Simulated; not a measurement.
Species: Cf3+. Configuration: [Rn] 5f8 7s1 (not the ground configuration).

Calculated with a radial shooting solver on a logarithmic mesh with Libxc functionals: scalar-relativistic Kohn-Sham, PBE, spin-unpolarised, spherical densities, finite nucleus; Fermi nuclear charge, rms radius 5.84 fm (estimated from 0.836 A^(1/3) + 0.57 fm).

Energy parts (hartree):
part                       energy
total                 -32910.9076
kinetic                39782.8382
electron-nucleus      -84176.9529
Hartree                12011.6321
exchange-correlation    -528.4249

Orbitals (lengths in bohr, moments of r in powers of bohr; r(90%) holds 90 % of the orbital's charge):
| orbital | occ. | eigenvalue (hartree) | <1/r> | r(90%) | <r> |
|---|---|---|---|---|---|
| 1s | 2 | -4980.403 | 138.0 | 0.0231 | 0.01240 |
| 2s | 2 | -955.6888 | 32.58 | 0.0815 | 0.05199 |
| 2p | 6 | -775.6268 | 26.21 | 0.0809 | 0.04935 |
| 3s | 2 | -247.1635 | 11.93 | 0.198 | 0.1343 |
| 3p | 6 | -197.8961 | 10.17 | 0.210 | 0.1400 |
| 3d | 10 | -159.1631 | 9.355 | 0.198 | 0.1278 |
| 4s | 2 | -66.25574 | 5.229 | 0.413 | 0.2889 |
| 4p | 6 | -50.19858 | 4.521 | 0.453 | 0.3140 |
| 4d | 10 | -35.45089 | 4.080 | 0.479 | 0.3246 |
| 4f | 14 | -20.34951 | 3.742 | 0.485 | 0.3156 |
| 5s | 2 | -16.15445 | 2.409 | 0.830 | 0.5891 |
| 5p | 6 | -11.03427 | 2.058 | 0.945 | 0.6659 |
| 5d | 10 | -6.02771 | 1.729 | 1.12 | 0.7693 |
| 6s | 2 | -3.32205 | 1.043 | 1.80 | 1.272 |
| 6p | 6 | -2.06367 | 0.8281 | 2.24 | 1.562 |
| 5f | 8 | -1.44857 | 1.212 | 1.70 | 1.085 |
| 7s | 1 | -0.95193 | 0.4339 | 4.12 | 2.920 |

The highest occupied level is 7s at -25.903 eV. Summed over all electrons, <r^2> = 55.28 bohr^2, which gives a Langevin (diamagnetic) susceptibility term of -43.8 x 10^-6 cm^3/mol.

Cost: the run behind this took 0.15 s (wall time) on one thread (processor not recorded).
